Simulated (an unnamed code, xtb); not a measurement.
One start, two levels: [Al(Me)(OiPr)]+ (intended: SMILES [CH3][Al+][O]C(C)C), all coordinates scaled by 1.25.

```xyz
16

Al    -0.2640     1.2877     1.7815
C     -0.2777     3.0660     3.4754
H      0.9703     3.1552     4.0353
H     -1.1985     2.7694     4.4468
H     -0.6035     4.2562     2.8783
O     -0.2759    -0.1981     0.4338
C     -0.1836    -1.4652    -0.8643
C      1.6461    -1.7807    -1.2425
C     -1.1538    -0.8417    -2.3674
H     -0.7692    -2.5839    -0.3412
H      2.2171    -0.6637    -1.7707
H      1.7626    -2.7971    -2.1370
H      2.3118    -2.1259    -0.1071
H     -2.4258    -0.5166    -2.0097
H     -0.5486     0.2547    -2.8989
H     -1.2072    -1.8161    -3.3123
```
Charge +1, spin multiplicity 1.

With GFN2-xTB (xtb 6.7.1) the first stationary point (very flat minimum (lowest mode 8i cm⁻¹; its symmetry is not resolved)) lies 1353.4 kJ/mol below the start; the intended bonds are there; point group C1.

**Question.** What does PBE0/def2-TZVP, restricted in the unnamed code give from the same start?

**Answer.** The same connectivity: the first stationary point (very flat minimum (lowest mode 2 cm⁻¹; its symmetry is not resolved)) lies 1432.4 kJ/mol below the start; the intended bonds are there; point group C1.
Bonds (Å): Al1–C2 1.906, Al1–O6 1.597, C2–H3 1.092, C2–H4 1.093, C2–H5 1.092, O6–C7 1.444, C7–C8 1.509, C7–C9 1.509, C7–H10 1.093, C8–H11 1.093, C8–H12 1.092, C8–H13 1.091, C9–H14 1.091, C9–H15 1.093 (the first ones only); angles (°): C2–Al1–O6 179.2, Al1–C2–H3 109.5, Al1–C2–H4 109.4, Al1–C2–H5 109.5, H3–C2–H4 109.5, H3–C2–H5 109.5, H4–C2–H5 109.5, Al1–O6–C7 176.5, O6–C7–C8 108.8, O6–C7–C9 108.8, O6–C7–H10 105.0, C8–C7–C9 113.8, C8–C7–H10 110.0, C9–C7–H10 110.0 (the first ones only).  Bonds are judged by distance (1.2 times the sum of covalent radii, 1.32 for bridging hydrogen, 1.5 where pieces are held stiffly; atoms across a flat four-ring of two O, N, S or halogen bridges, and doubly bridged s-block atoms, are not joined).
